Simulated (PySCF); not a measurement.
PySCF job for Al(F)(Me)2(SH2) (C2H8AlFS), SMILES S.[CH3][Al]([CH3])[F] (of its parts, which are bonded in the computed structure), neutral, multiplicity 1, ωB97X-D3(BJ)/def2-SVP. 

```python
import numpy as np
from pyscf import gto, scf, dft
import os
os.environ['JAX_PLATFORMS'] = 'cpu'
from ase import Atoms, units
from ase.calculators.calculator import Calculator, all_changes
from sella import Sella

mol = gto.M(
    atom='''
    Al    0.68010000   -0.04190000   -0.46910000
    F     1.53280000   -0.70180000   -1.67590000
    C     0.94500000   -0.81150000    1.35900000
    H     0.35300000   -1.57730000    1.70980000
    H     0.95340000    0.00990000    2.09730000
    H     1.96530000   -1.20390000    1.37460000
    C    -0.18800000    1.77720000   -0.68660000
    H    -0.91120000    2.05820000    0.10350000
    H    -0.77870000    1.89280000   -1.62290000
    H     0.57580000    2.57780000   -0.72520000
    S    -1.55580000   -1.35450000   -1.06960000
    H    -1.40250000   -2.15780000   -0.03800000
    H    -2.30060000   -0.50170000   -0.36820000
    ''',
    basis='def2-SVP',
    charge=0,
    spin=0,
    max_memory=1600,
    verbose=3,
)
mf = dft.RKS(mol, xc='wb97x-d3bj').density_fit(auxbasis='def2-universal-jkfit')
mf.grids.level = 3
mf.conv_tol = 1e-9
mf.max_cycle = 100
mf.kernel()
grad = mf.nuc_grad_method()
grad.grid_response = mol.nao <= 150
scan = grad.as_scanner()
scan.verbose = scan.base.verbose = 0
class SCF(Calculator):
    implemented_properties = ['energy', 'forces']
    def calculate(self, atoms=None, properties=None, system_changes=all_changes):
        super().calculate(atoms, properties, system_changes)
        e, g = scan(mol.set_geom_(self.atoms.positions, unit='Angstrom', inplace=False))
        assert scan.converged
        self.results = {'energy': float(e) * units.Hartree, 'forces': -np.asarray(g) * units.Hartree / units.Bohr}
atoms = Atoms(mol.elements, mol.atom_coords(unit='Angstrom'), calculator=SCF())
conv = Sella(atoms, order=0, internal=True, allow_fragments=True).run(fmax=0.002, steps=150)
mol_eq = mol.set_geom_(atoms.positions, unit='Angstrom', inplace=False)
print(mol_eq.tostring(format='xyz'))
mf.reset(mol_eq)
mf.verbose = 3
mf.kernel()
```

Log of the run:

```
converged SCF energy = -821.344149157029
     Step          Energy         fmax         cmax       rtrust          rho
Sella   0   -22349.912702       3.5997       0.0000       0.1000       1.0000
Sella   1   -22350.173471       3.5997       0.0000       0.1000       1.1765
Sella   2   -22350.228740       1.6566       0.0000       0.1000       1.2992
Sella   3   -22350.246082       0.5770       0.0000       0.1000       1.2423
Sella   4   -22350.255191       0.1836       0.0000       0.1000       1.2812
Sella   5   -22350.262952       0.2058       0.0000       0.1000       1.1594
Sella   6   -22350.269082       0.1836       0.0000       0.1000       1.1336
Sella   7   -22350.274932       0.1006       0.0000       0.1000       1.1452
Sella   8   -22350.280550       0.0808       0.0000       0.1000       1.1231
Sella   9   -22350.286354       0.0988       0.0000       0.1000       1.0636
Sella  10   -22350.291782       0.0988       0.0000       0.1000       1.0700
Sella  11   -22350.297418       0.0912       0.0000       0.1000       1.0507
Sella  12   -22350.302364       0.0815       0.0000       0.1150       1.0147
Sella  13   -22350.306765       0.0505       0.0000       0.1322       1.0036
Sella  14   -22350.310478       0.0496       0.0000       0.1521       1.0248
Sella  15   -22350.313693       0.0502       0.0000       0.1521       1.2644
Sella  16   -22350.318480       0.0635       0.0000       0.1521       1.2134
Sella  17   -22350.324102       0.0486       0.0000       0.1521       0.9463
Sella  18   -22350.329708       0.0582       0.0000       0.1521       0.9485
Sella  19   -22350.334660       0.0375       0.0000       0.1521       0.9439
Sella  20   -22350.338379       0.0361       0.0000       0.1521       0.9436
Sella  21   -22350.340250       0.0283       0.0000       0.1521       0.9589
Sella  22   -22350.340839       0.0325       0.0000       0.1521       1.1246
Sella  23   -22350.341322       0.0490       0.0000       0.1521       1.3986
Sella  24   -22350.341812       0.0340       0.0000       0.1521       1.3655
Sella  25   -22350.342125       0.0351       0.0000       0.1521       1.4837
Sella  26   -22350.342522       0.0347       0.0000       0.1521       1.5131
Sella  27   -22350.343065       0.0271       0.0000       0.1521       1.3787
Sella  28   -22350.343466       0.0213       0.0000       0.1521       1.3458
Sella  29   -22350.343740       0.0291       0.0000       0.1521       1.2142
Sella  30   -22350.343829       0.0277       0.0000       0.1521       1.0092
Sella  31   -22350.343879       0.0161       0.0000       0.1521       1.0790
Sella  32   -22350.343902       0.0074       0.0000       0.1521       1.5130
Sella  33   -22350.343917       0.0061       0.0000       0.1521       1.1198
Sella  34   -22350.343919       0.0043       0.0000       0.1521       1.5775
Sella  35   -22350.343921       0.0033       0.0000       0.1521       1.2326
13
XYZ from PySCF
Al          0.44317927       -0.08996390       -0.25033954
F           0.96401689       -1.18207705       -1.43887396
C           0.94364142       -0.52989265        1.59019582
H           0.89546997       -1.61445734        1.78979144
H           0.29879260       -0.02279894        2.32933500
H           1.97999767       -0.21539413        1.80668829
C           0.03799488        1.71908430       -0.87825473
H          -0.61969994        2.26588786       -0.17996590
H          -0.44951903        1.71841837       -1.86861873
H           0.95926906        2.31955012       -0.98091036
S          -1.94877790       -1.02525487       -0.22207761
H          -2.07015616       -1.06224859       -1.56415502
H          -1.56560871       -2.31535318       -0.14411470
converged SCF energy = -821.359996172786
```

The calculation finished and met its thresholds.

Cost: roughly 9 core-minutes.
